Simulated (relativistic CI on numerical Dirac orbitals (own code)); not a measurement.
**Level scheme of Bh69+**

Computed by Dirac-Coulomb-Breit CI, orbitals from a KLI potential per configuration, QED by a radiative potential, unscaled Slater integrals (own radial code, finite nucleus).

Configuration list (outside the closed core [Ar] 3d10): 4s2.4p6.4d2, 4s2.4p6.4d.4f, 4s2.4p5.4d3, 4s2.4p5.4d2.4f, 4s.4p6.4d3, 4s.4p6.4d2.4f, 4s2.4p6.4f.5s, 4s2.4p6.4d.5s, 4s2.4p6.4d.5p, 4s2.4p6.4f2, 4s2.4p5.4f3, 4s.4p6.4f3, 4s2.4p6.4f.5p, 4s2.4p5.4f2.5p, 4s.4p6.4f2.5p. Double excitations out of closed p, d and f shells are left out; levels of such configurations are missing from the list, as are those of other unlisted configurations, and high levels can miss mixing partners.

The lowest level is 4s2.4p6.4d2 3F_2, with 69 % of that term; Hund's rules for 4s2.4p6.4d2 give 3F with J = 2, in agreement.

```tsv
No.	Configuration	Term	J	E (Ry)	%	Landé g
1	4s2.4p6.4d2	3F	2	0.0000	69	0.775
2	4s2.4p6.4d2	3P	0	1.1746	64	
3	4s2.4p6.4d2	3F	3	9.2934	100	1.071
4	4s2.4p6.4d2	3P	2	9.7880	50	1.160
5	4s2.4p6.4d2	3P	1	9.9951	100	1.490
6	4s2.4p6.4d2	1G	4	9.9994	76	1.046
7	4s2.4p6.4d2	3F	4	18.9838	76	1.180
8	4s2.4p6.4d2	1D	2	19.4078	48	1.195
9	4s2.4p6.4d2	1S	0	20.5978	64	
10	4p5.4d3(2D)	3D°	2	21.3125	28	1.076
11	4p5.4d3(2D)	3P°	1	21.7073	24	1.033
12	4p5.4d3(2D)	3P°	0	21.7637	51	
13	4p5.4d3(2D)	3F°	3	21.9097	26	1.056
14	4p5.4d3(4F)	5F°	3	30.0244	37	1.257
15	4p5.4d3(4P)	5S°	2	30.3614	24	1.455
16	4p5.4d3(4F)	5G°	4	30.3826	31	1.177
17	4p5.4d3(4F)	5D°	2	30.7023	38	1.131
18	4p5.4d3(4F)	5D°	1	30.7193	40	1.015
19	4p5.4d3(2F)	3G°	5	30.8443	34	1.128
20	4p5.4d3(4F)	5D°	0	30.8637	41	
21	4p5.4d3(2G)	3H°	6	30.8813	42	1.097
22	4p5.4d3(2G)	3F°	4	30.8912	28	1.064
23	4p5.4d3(4F)	3G°	3	30.8995	43	1.033
24	4p5.4d3(4F)	3G°	4	31.3098	34	1.086
25	4p5.4d3(4P)	3D°	2	31.3914	33	1.200
26	4p5.4d3(2P)	3S°	1	31.4039	32	1.603
27	4p5.4d3(4F)	3G°	3	31.5249	27	1.122
28	4p5.4d3(2G)	1H°	5	31.8191	32	1.060
29	4p5.4d3(2H)	3G°	3	32.0479	40	0.852
30	4p5.4d3(2D)	3F°	4	32.3128	44	1.188
31	4p5.4d3(2G)	3F°	2	32.4342	26	1.010
32	4p5.4d3(2D)	3P°	2	32.6367	22	1.037
33	4p5.4d3(2D)	3D°	3	33.1256	46	1.225
34	4p5.4d3(2F)	3D°	1	33.5486	26	0.908
35	4p5.4d3(4P)	3D°	1	33.7086	42	0.758
36	4s2.4p6.4d.4f	3H°	4	33.9670	82	0.829
37	4s2.4p6.4d.4f	3F°	2	35.7781	35	0.816
38	4s2.4p6.4d.4f	3G°	4	37.2489	38	1.072
39	4s2.4p6.4d.4f	3G°	3	37.2567	49	0.853
40	4s2.4p6.4d.4f	3F°	3	37.6161	33	1.135
41	4s2.4p6.4d.4f	3D°	1	37.8029	28	0.933
42	4s2.4p6.4d.4f	3H°	5	37.8301	56	1.041
43	4s2.4p6.4d.4f	3P°	2	37.9899	44	1.332
44	4p5.4d3(4F)	5F°	4	39.3853	31	1.257
45	4p5.4d3(4F)	5G°	5	39.7304	48	1.221
46	4p5.4d3(2D)	3D°	2	39.7845	32	1.159
47	4p5.4d3(4F)	5G°	6	39.9746	47	1.175
48	4p5.4d3(2D)	3P°	1	40.3097	61	1.485
49	4p5.4d3(2D)	3F°	4	40.3419	27	1.200
50	4p5.4d3(2H)	3I°	7	40.3430	100	1.131
51	4p5.4d3(2H)	3G°	3	40.3639	24	1.136
52	4p5.4d3(4F)	3G°	5	40.4129	37	1.150
53	4p5.4d3(2P)	3D°	2	40.5676	29	1.380
54	4p5.4d3(2D)	3D°	3	40.7158	34	1.268
55	4p5.4d3(2F)	3F°	4	40.9197	29	1.146
56	4p5.4d3(2F)	3F°	3	40.9938	38	1.261
57	4p5.4d3(2H)	3H°	6	41.0338	69	1.106
58	4p5.4d3(4P)	3D°	1	41.0653	55	0.804
59	4p5.4d3(2F)	3G°	5	41.0916	58	1.114
60	4p5.4d3(2H)	3G°	4	41.1143	32	1.097
61	4p5.4d3(2D)	3P°	0	41.1784	76	
62	4p5.4d3(2F)	3F°	2	41.4093	41	0.941
63	4p5.4d3(2D)	3F°	4	41.7780	36	1.114
64	4s2.4p6.4d.4f	3F°	3	41.9793	20	1.079
65	4p5.4d3(2F)	3D°	2	42.0912	26	1.016
66	4p5.4d3(2H)	1H°	5	42.1800	36	1.065
67	4p5.4d3(4F)	3F°	3	42.3514	37	1.079
68	4p5.4d3(2D)	3P°	1	42.4051	37	1.077
69	4p5.4d3(2F)	3D°	1	42.5669	29	1.038
70	4p5.4d3(2D)	3P°	0	42.6031	55
```

Energies count from the lowest computed level; ° marks odd parity. Percentages are summed over parent terms; the parents shown are those of the largest component, closed shells are left out there.

The mean weight of the leading LS term, summed over parents, in these 70 levels is 43 %, and that of the leading jj configuration (from the same eigenvectors) 92 %, so jj coupling describes them better and the LS labels are nominal.

At this charge energies of transitions that change n are usually good to better than 1 %, and those within a shell (Δn = 0) to a few per cent.

LS names give the leading component of a level, which can be under half, so a name can repeat, a term be missing and a line seem to break the LS rules.

The run behind this took 1.3 s of wall time on one thread of Arm Neoverse V2. The host was shared with other jobs, which can slow a run.
